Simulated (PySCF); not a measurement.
Species: [OsCp(CO)2(C2H2)]+, C₉H₇O₂Os (charge +1 and singlet state).
Bonds: Os1–C2, Os1–C3, Os1–C4, Os1–C5, Os1–C6, Os1–C12, Os1–C14, Os1–C16, Os1–C17, C2–C3, C2–C6, C3–C4, C4–C5, C5–C6, C12–O13, C14–O15, C16–C17. Hydrogens: H7 on C2; H8 on C3; H9 on C4; H10 on C5; H11 on C6; H18 on C16; H19 on C17.

Theory: PBE0-D3(BJ)/def2-SVP geometry optimisation, gas phase, def2 core potentials past Kr in PySCF 2.14.0.

Problem. How far are the bound atoms from Os1?

Solution. 9 atoms: C12 1.910 Å, C14 1.910 Å, C17 2.223 Å, C16 2.223 Å, C5 2.229 Å, C6 2.264 Å, C4 2.265 Å, C2 2.289 Å, C3 2.289 Å. The nearest atom not counted as bound is H10, at 2.98 Å.

Problem. List the angles at Os1, the widest 15.

Solution. 
```csv
angle,degrees,distance of the outer atoms (Å)
C2–Os1–C14,153.2,4.09
C3–Os1–C12,153.0,4.08
C5–Os1–C16,150.5,4.31
C5–Os1–C17,150.2,4.30
C4–Os1–C12,140.3,3.93
C6–Os1–C14,139.4,3.92
C6–Os1–C17,134.9,4.14
C4–Os1–C16,134.5,4.14
C3–Os1–C14,117.6,3.60
C2–Os1–C12,117.2,3.59
C6–Os1–C16,114.9,3.78
C4–Os1–C17,114.3,3.77
C14–Os1–C16,105.5,3.30
C12–Os1–C17,105.2,3.29
C5–Os1–C12,104.2,3.27
```

Problem. Describe the arrangement about Os1 in numbers.

Solution. Angles from 32.7° to 153.2°. Some of the bound atoms are bonded to each other. The Os–C distances aren't all alike: 1.910 to 2.289 Å.

Problem. What are the other bond lengths?

Solution. C2–C3, C4–C5, C5–C6 1.435 Å; C2–C6, C3–C4 1.420 Å; C12–O13, C14–O15 1.137 Å; C16–C17 1.252 Å. (A selection.)

Problem. Give some angles away from the centre.

Solution. Os1–C2–C3 71.8°, C3–C2–C6 108.0°, Os1–C4–C3 72.8°, Os1–C4–C5 70.0°, Os1–C12–O13 177.5°, Os1–C16–C17 73.6°.

Problem. What are the rotational constants (commonest isotopes, rigid rotor)?

Solution. A = 1076, B = 820.8, C = 762.1 MHz: an asymmetric top.

Point group: Cs (tolerance 0.08 Å). Charge +1, singlet. No frequency check.

Time and hardware: the PBE0-D3(BJ)/def2-SVP geometry optimisation behind this (19 atoms in its input) took 18 min on one thread of Arm Neoverse N1, with a peak memory of 1.4 GiB. The host was shared with other jobs.
